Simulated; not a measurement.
CH6BInSi: where a starting geometry ends

The starting geometry of this gas-phase singlet was optimised with GFN2-xTB.

```yaml
atoms:
  - { symbol: C, position_ang: [0.6875, 0.3327, -0.2017] }
  - { symbol: B, position_ang: [-0.1969, 1.3894, 0.3949] }
  - { symbol: In, position_ang: [-0.9375, -1.5513, 1.7860] }
  - { symbol: Si, position_ang: [-0.7241, -0.9361, -0.8957] }
  - { symbol: H, position_ang: [0.1313, -1.5543, -1.9613] }
  - { symbol: H, position_ang: [1.3332, 0.6041, -1.0291] }
  - { symbol: H, position_ang: [-0.5326, 2.3451, -0.1938] }
  - { symbol: H, position_ang: [1.2543, -0.3001, 0.4989] }
  - { symbol: H, position_ang: [-0.6878, 1.1997, 1.4784] }
  - { symbol: H, position_ang: [-1.5253, -0.0466, -1.7871] }
```

Question: Where would you expect an optimisation with PBE0-D3(BJ)/def2-SVP to take it?

Answer: New bonds form, giving a structure given below by its coordinates. Contacts that close: B2–In3 (3.34 → 2.52 Å), B2–Si4 (2.71 → 2.10 Å).

The energy falls by 0.82 eV over 19 steps:

```json
{"step": "1", "E − E(last) (eV)": "0.825"}
{"step": "3", "E − E(last) (eV)": "0.650"}
{"step": "5", "E − E(last) (eV)": "0.610"}
{"step": "7", "E − E(last) (eV)": "0.573"}
{"step": "9", "E − E(last) (eV)": "0.487"}
{"step": "11", "E − E(last) (eV)": "0.202"}
{"step": "13", "E − E(last) (eV)": "0.056"}
{"step": "15", "E − E(last) (eV)": "0.008"}
{"step": "17", "E − E(last) (eV)": "0.000"}
{"step": "19", "E − E(last) (eV)": "0.000"}
```

Final geometry (Å):

```xyz
10

C     0.9121    0.6447   -0.5664
B    -0.1442    0.7620    0.5866
In   -2.3049   -0.3104    1.3316
Si   -0.4149   -0.6720   -0.9174
H     0.0666   -2.0785   -0.8050
H     0.9552    1.4421   -1.3170
H    -1.0119    1.6377    0.5652
H     1.8981    0.2286   -0.3296
H     0.0631    0.2542    1.6910
H    -1.2172   -0.4258   -2.1495
```

No frequencies were run, so the end isn't proven a minimum. Atoms past krypton carry core potentials, without spin–orbit terms. Run with an electronic-structure code, 83 s on 2 threads of Intel(R) Xeon(R) Platinum 8259CL CPU @ 2.50GHz (Skylake/Cascade Lake), with other jobs on the host.
